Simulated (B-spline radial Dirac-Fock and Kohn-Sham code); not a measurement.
# Sg 5s: cross section and angular parameters

System: the Sg atom, configuration [Rn] 5f14 6d4 7s2 (predicted ground configuration); threshold 590.8 eV (orbital energy of the model). The computed values come from a radial B-spline solver: Dirac-Hartree-Slater photoionisation with a Latter tail; cross sections with all multipoles, angular parameters from the dipole term and its interference with E2.

For linearly polarised light dσ/dΩ = σ/(4π) [1 + β P₂(cos θ) + (δ + γ cos²θ) sin θ cos φ], with θ from the polarisation vector and φ the angle between the beam and the projection of the electron momentum on the plane normal to the polarisation.

```
hν (eV)  σ (kb)      β       γ
 1253.6    14.4  0.633   0.591
 1486.9    11.6  0.805   0.708
 2984.4    4.28  1.244   0.914
   4400       ?      ?       ?
 5414.7    1.71  1.453   0.744
   6280    1.34  1.489   0.656
   7810   0.930  1.537   0.502
   9240   0.699  1.569   0.372
 9251.7   0.698  1.569   0.371
  10200   0.590  1.586   0.293
  13100   0.379  1.625   0.093
  13500   0.359  1.629   0.070
  15000   0.296  1.642  -0.006
```

Task: Give the values at 4400 eV.

Result: σ = 2.38 kb, β = 1.390, γ = 0.833.
